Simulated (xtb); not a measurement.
xtb input:

```bash
xtb mol.xyz --gfn 2 --sp --chrg 0 --uhf 0
```
mol.xyz:
```
2

Sr    -0.00000000    -0.00000000    -0.33687817
O      0.00000000     0.00000000     1.60017132
```

**Question.** Which total energy does the run end on?

**Answer.** -4.47826 Eh (GFN2-xTB).
